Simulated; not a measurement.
trans-PtMe2(CNMe)2 (C6H12N2Pt). Charge 0, multiplicity 1. Geometry PBE0-D4/def2-SVP.

Cartesian coordinates in Å:
```
Pt 0.0066 0.0161 -0.0136
C -1.0115 1.4071 1.2616
H -1.5155 0.8687 2.0841
H -1.7831 1.9853 0.7280
H -0.3219 2.1345 1.7204
C -1.5364 -0.0632 -1.1681
N -2.4723 -0.1152 -1.8659
C -3.5976 -0.1828 -2.7006
H -4.5189 -0.0916 -2.1061
H -3.6158 -1.1416 -3.2401
H -3.5712 0.6350 -3.4361
C 1.0249 -1.3850 -1.2775
H 0.8498 -2.4153 -0.9194
H 2.1152 -1.2232 -1.2891
H 0.6803 -1.3391 -2.3232
C 1.5445 0.0835 1.1505
N 2.4734 0.1221 1.8584
C 3.5858 0.1662 2.7117
H 4.1011 -0.8059 2.7171
H 3.2702 0.4073 3.7378
H 4.2926 0.9372 2.3703
```

In the def2 sets Pt takes a core potential; there is no spin–orbit coupling.

Q: Estimate the orbital energies around the gap (eV) with PBE-D4/def2-TZVP, r2SCAN-D4/def2-TZVP, r2SCAN-D4/def2-TZVPD, PBE0-D4/def2-SVP, PBE0-D4/def2-TZVPD.

A: 
```
orbital  PBE-D4/def2-TZVP  r2SCAN-D4/def2-TZVP  r2SCAN-D4/def2-TZVPD  PBE0-D4/def2-SVP  PBE0-D4/def2-TZVPD
HOMO−13             -9.47                -9.83                 -9.84            -11.01              -11.06
HOMO−12             -9.00                -9.32                 -9.33            -10.51              -10.52
HOMO−11             -8.72                -9.03                 -9.04            -10.17              -10.19
HOMO−10             -8.66                -8.97                 -8.98            -10.14              -10.15
 HOMO−9             -8.35                -8.72                 -8.73             -9.77               -9.88
 HOMO−8             -8.05                -8.39                 -8.41             -9.40               -9.51
 HOMO−7             -7.93                -8.22                 -8.23             -9.29               -9.35
 HOMO−6             -7.90                -8.21                 -8.23             -9.22               -9.26
 HOMO−5             -7.71                -8.07                 -8.08             -9.05               -9.18
 HOMO−4             -6.10                -6.31                 -6.32             -7.30               -7.33
 HOMO−3             -5.90                -6.13                 -6.14             -7.17               -7.19
 HOMO−2             -5.04                -5.30                 -5.31             -6.26               -6.33
 HOMO−1             -4.88                -5.12                 -5.14             -6.25               -6.33
   HOMO             -4.57                -4.71                 -4.73             -5.39               -5.55
   LUMO             -1.68                -1.54                 -1.57             -0.73               -0.88
 LUMO+1             -0.84                -0.62                 -0.66              0.22               -0.01
 LUMO+2              0.08                 0.43                  0.19              1.28                0.00
 LUMO+3              0.12                 0.45                  0.25              1.30                0.01
 LUMO+4              0.13                 0.74                  0.40              1.43                0.92
 LUMO+5              0.21                 1.10                  0.43              1.47                0.94
```

Wall times with 21 atoms in the input: PBE0-D4/def2-SVP single point, 4.1 s; PBE-D4/def2-TZVP single point, 4.6 s; r2SCAN-D4/def2-TZVP single point, 12 s; PBE0-D4/def2-TZVPD single point, 14 s; r2SCAN-D4/def2-TZVPD single point, 15 s. They ran on 4 threads of Arm Neoverse V2. Launch command: `dft run in.yaml --threads 4 --pin off --events-out ev --progress --plain --max-ram 8704MiB`. Each time covers all that its run computed. The hosts were shared, so the times are rough. The program was a development build.
